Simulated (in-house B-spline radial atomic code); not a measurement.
Whole-atom quantities along the 23-electron series, configuration [Ar] 3d5. Computed with an all-electron radial atomic-structure program (B-spline basis): non-relativistic Hartree-Fock, average of the configuration, point nuclei.

This level leaves out relativity, spin-orbit splitting included, which matters for heavy ions.

| ion | Z | E/Z² (Eh) | Σ<r²> (bohr²) | n(0)/Z³ (bohr⁻³) | Lamb diamagnetic shielding (ppm) | repulsion over attraction |
| --- | --- | --- | --- | --- | --- | --- |
| Pt55+ | 78 | -2.396 | 0.52818 | 0.71547 | 7059.65 | 0.060197 |
| Au56+ | 79 | -2.3999 | 0.51276 | 0.71576 | 7156.3 | 0.05948 |
| Hg57+ | 80 | -2.4037 | 0.498 | 0.71604 | 7252.95 | 0.05878 |
| Tl58+ | 81 | -2.4074 | 0.48387 | 0.71631 | 7349.61 | 0.058095 |
| Pb59+ | 82 | -2.411 | 0.47033 | 0.71658 | 7446.26 | 0.057427 |
| Bi60+ | 83 | -2.4146 | 0.45736 | 0.71684 | 7542.91 | 0.056773 |
| Po61+ | 84 | -2.418 | 0.44492 | 0.71709 | 7639.56 | 0.056134 |
| At62+ | 85 | -2.4214 | 0.43298 | 0.71734 | 7736.2 | 0.055509 |
| Rn63+ | 86 | ? | ? | ? | ? | ? |
| Fr64+ | 87 | -2.428 | 0.4105 | 0.71782 | 7929.5 | 0.054299 |
| Ra65+ | 88 | ? | ? | ? | ? | ? |
| Ac66+ | 89 | -2.4342 | 0.38974 | 0.71829 | 8122.8 | 0.053141 |
| Th67+ | 90 | -2.4373 | 0.37994 | 0.71851 | 8219.45 | 0.05258 |
| Pa68+ | 91 | -2.4402 | 0.37051 | 0.71873 | 8316.09 | 0.05203 |
| U69+ | 92 | -2.4432 | 0.36143 | 0.71894 | 8412.74 | 0.051492 |
| Np70+ | 93 | -2.446 | 0.35268 | 0.71915 | 8509.39 | 0.050965 |
| Pu71+ | 94 | -2.4488 | 0.34424 | 0.71936 | 8606.04 | 0.050448 |
| Am72+ | 95 | -2.4515 | 0.33611 | 0.71956 | 8702.68 | 0.049942 |
| Cm73+ | 96 | ? | ? | ? | ? | ? |
| Bk74+ | 97 | -2.4569 | 0.32068 | 0.71996 | 8895.98 | 0.048959 |
| Cf75+ | 98 | -2.4594 | 0.31336 | 0.72015 | 8992.62 | 0.048482 |
| Es76+ | 99 | -2.462 | 0.30629 | 0.72033 | 9089.27 | 0.048014 |
| Fm77+ | 100 | -2.4645 | 0.29945 | 0.72052 | 9185.92 | 0.047555 |
| Md78+ | 101 | -2.4669 | 0.29285 | 0.7207 | 9282.56 | 0.047104 |
| No79+ | 102 | -2.4693 | 0.28646 | 0.72087 | 9379.21 | 0.046662 |
| Lr80+ | 103 | -2.4716 | 0.28027 | 0.72105 | 9475.85 | 0.046228 |

(1) Fill in the row of Rn63+.

(2) Fill in the row of Ra65+.

(3) Fill in the row of Cm73+.

(4) With what power of Z does the column «Σ<r²> (bohr²)» change over this range?

## Answers

(1) E/Z² (Eh): -2.4247; Σ<r²> (bohr²): 0.42152; n(0)/Z³ (bohr⁻³): 0.71758; Lamb diamagnetic shielding (ppm): 7832.85; repulsion over attraction: 0.054897.

(2) E/Z² (Eh): -2.4311; Σ<r²> (bohr²): 0.39992; n(0)/Z³ (bohr⁻³): 0.71806; Lamb diamagnetic shielding (ppm): 8026.15; repulsion over attraction: 0.053714.

(3) E/Z² (Eh): -2.4542; Σ<r²> (bohr²): 0.32825; n(0)/Z³ (bohr⁻³): 0.71976; Lamb diamagnetic shielding (ppm): 8799.33; repulsion over attraction: 0.049446.

(4) A fit of the logarithm of its size against log Z from Z = 78 to 103 has slope -2.28. Unscreened non-relativistic hydrogenic orbitals would give -2.

Cost: 26 timed runs behind this took 0.03 to 0.17 s of wall time each (median 0.05 s), on one thread (processor not recorded).
